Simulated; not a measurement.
A series at Ti: from `C[NH][Ti]([F])([NH]C)[NH]C`, ligands are replaced one by one, each step taking up H–F and setting free CH₃NH₂; n counts the steps. PBE0-D4/def2-TZVP geometries. Each molecule was computed in one conformer, which needn't be the lowest.

```csv
n,molecule,"HOMO energy, ωB97M-V/def2-TZVPP (eV)"
0,`C[NH][Ti]([F])([NH]C)[NH]C`,-8.85
1,`C[NH][Ti]([F])([F])[NH]C`,-9.39
2,`C[NH][Ti]([F])([F])[F]`,?
3,`[F][Ti]([F])([F])[F]`,-15.01
```

Task: By hand: fit a straight line y = ȳ + b (n − n̄) to the 3 given rows and predict n = 2.

Result: n̄ = 1.333, ȳ = -11.083; Σ(n − n̄)(y − ȳ) = -10.087, Σ(n − n̄)² = 4.667, so b = -2.161 eV a step. Prediction: -11.083 + (-2.161) × (0.667) = -12.52 eV.

Task: By hand: compare with the computed value, -10.18 eV, and give the steps along the whole series.

Result: The line misses by 2.34 eV (computed minus predicted). Steps: -0.54, -0.79, -4.83 eV.

One step carries most of the change, so a line is a poor guide. The highest orbital can change its character along such a series. The miss is 38.0 % of the series' range.

Wall times of runs on species here: PBE0-D4/def2-TZVP vibrational analysis (3 runs), 43 s to 3.7 min each. They ran on 2 to 4 threads of Arm Neoverse V1 or Arm Neoverse V2 (where recorded), plus one NVIDIA H100 GPU for one of the runs. Some shared hosts and GPUs; development build.
